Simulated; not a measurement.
`[NH2][SnH2][Br]` + `C#COC` → `C#C[O][SnH2][NH2]` + `CBr`  (formal exchange of groups at the Sn–Br bond)

Isolated molecules relaxed with PBE0-D4/def2-TZVP; ΔE leaves out vibrations. CCSD(T)/CBS adds triple-zeta CCSD(T) − MP2 to the extrapolated MP2 energy (def2 sets, frozen cores). This one scheme is used for every species. def2 core potentials past Kr. For Br, Sn outer-core shells are correlated without core-valence functions, which leaves a few kJ/mol of doubt a bond. Scalar relativity is left out up to krypton. One conformer a species, not always the lowest.

```json
{"species": "`[NH2][SnH2][Br]`", "MP2/def2-TZVPP energy (Eh)": "-2843.43758"}
{"species": "`C#COC`", "MP2/def2-TZVPP energy (Eh)": "-191.47983"}
{"species": "`C#C[O][SnH2][NH2]`", "MP2/def2-TZVPP energy (Eh)": "-422.40629"}
{"species": "`CBr`", "MP2/def2-TZVPP energy (Eh)": "-2612.50610"}
```

Work out ΔE.

ΔE = (-422.40629) + (-2612.50610) − (-2843.43758) − (-191.47983) = 0.00502 Eh = +0.14 eV. CCSD(T)/CBS gives +0.22 eV.

Largest T1 diagnostic among the species: 0.014.

From PBE to PBE0 (25 % exact exchange), in def2-TZVPP and without D4, ΔE moves by +0.08 eV. In def2-TZVPP, CCSD(T) changes the Hartree–Fock value by −0.26 eV (the triples alone add −0.04 eV) and MP2 changes it by −0.29 eV.

Wall-clock times of runs on species here (5 to 10 atoms): PBE0-D4/def2-TZVPP single point (4 runs), 1.7 to 3.8 s each; CCSD(T)/def2-TZVPP single point (4 runs), 6 s to 4.7 min each. They ran on 2 to 4 threads of Arm Neoverse V1 or Intel Xeon Platinum 8488C (where recorded). Some hosts were shared with other jobs. The program was a development build.
